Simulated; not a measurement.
The numbers below are computed, except where a source is named.
Rg I, 111 electrons, occupied as [Rn] 5f14 6d9 7s2 (a chosen configuration; the ground configuration is not known).

Code: a radial shooting solver on a logarithmic mesh with Libxc functionals. Model: scalar-relativistic Kohn-Sham, PBE, spin-unpolarised, spherical densities, finite nucleus; Fermi nuclear charge, rms radius 6.05 fm (estimated from 0.836 A^(1/3) + 0.57 fm).

Energy parts (hartree):
part                        energy
total                  -45781.2128
kinetic                 60105.5357
electron-nucleus      -121582.2611
Hartree                 16366.3474
exchange-correlation     -670.8348

Orbitals (lengths in bohr, moments of r in powers of bohr; r(max) is where P^2 peaks):
[
 {"orbital": "1s", "occ.": "2", "eigenvalue (hartree)": "-6889.834", "r(max)": "0.005403", "<r>": "0.009982"},
 {"orbital": "2s", "occ.": "2", "eigenvalue (hartree)": "-1396.064", "r(max)": "0.03492", "<r>": "0.04190"},
 {"orbital": "2p", "occ.": "6", "eigenvalue (hartree)": "-1055.958", "r(max)": "0.03224", "<r>": "0.04205"},
 {"orbital": "3s", "occ.": "2", "eigenvalue (hartree)": "-372.9897", "r(max)": "0.1010", "<r>": "0.1093"},
 {"orbital": "3p", "occ.": "6", "eigenvalue (hartree)": "-282.1275", "r(max)": "0.1092", "<r>": "0.1187"},
 {"orbital": "3d", "occ.": "10", "eigenvalue (hartree)": "-225.8201", "r(max)": "0.09050", "<r>": "0.1095"},
 {"orbital": "4s", "occ.": "2", "eigenvalue (hartree)": "-105.7577", "r(max)": "0.2238", "<r>": "0.2332"},
 {"orbital": "4p", "occ.": "6", "eigenvalue (hartree)": "-76.34656", "r(max)": "0.2499", "<r>": "0.2612"},
 {"orbital": "4d", "occ.": "10", "eigenvalue (hartree)": "-54.91629", "r(max)": "0.2526", "<r>": "0.2697"},
 {"orbital": "4f", "occ.": "14", "eigenvalue (hartree)": "-34.86591", "r(max)": "0.2131", "<r>": "0.2564"},
 {"orbital": "5s", "occ.": "2", "eigenvalue (hartree)": "-26.99025", "r(max)": "0.4468", "<r>": "0.4614"},
 {"orbital": "5p", "occ.": "6", "eigenvalue (hartree)": "-17.24018", "r(max)": "0.5109", "<r>": "0.5331"},
 {"orbital": "5d", "occ.": "10", "eigenvalue (hartree)": "-9.48288", "r(max)": "0.5624", "<r>": "0.6027"},
 {"orbital": "6s", "occ.": "2", "eigenvalue (hartree)": "-4.68446", "r(max)": "0.8907", "<r>": "0.9502"},
 {"orbital": "5f", "occ.": "14", "eigenvalue (hartree)": "-2.38119", "r(max)": "0.6256", "<r>": "0.7296"},
 {"orbital": "6p", "occ.": "6", "eigenvalue (hartree)": "-2.11655", "r(max)": "1.084", "<r>": "1.195"},
 {"orbital": "7s", "occ.": "2", "eigenvalue (hartree)": "-0.32603", "r(max)": "2.133", "<r>": "2.532"},
 {"orbital": "6d", "occ.": "9", "eigenvalue (hartree)": "-0.27040", "r(max)": "1.435", "<r>": "1.821"}
]

The highest occupied level is 6d at -7.358 eV. The electron density at the nucleus is 3.697e+07 e/bohr^3 (large components only). Summed over all electrons, <r^2> = 79.36 bohr^2, which gives a Langevin (diamagnetic) susceptibility term of -62.9 x 10^-6 cm^3/mol. The density falls to 0.001 e/bohr^3 at r = 4.37 bohr.

Time and hardware: the run behind this took 0.27 s on one thread (processor not recorded).
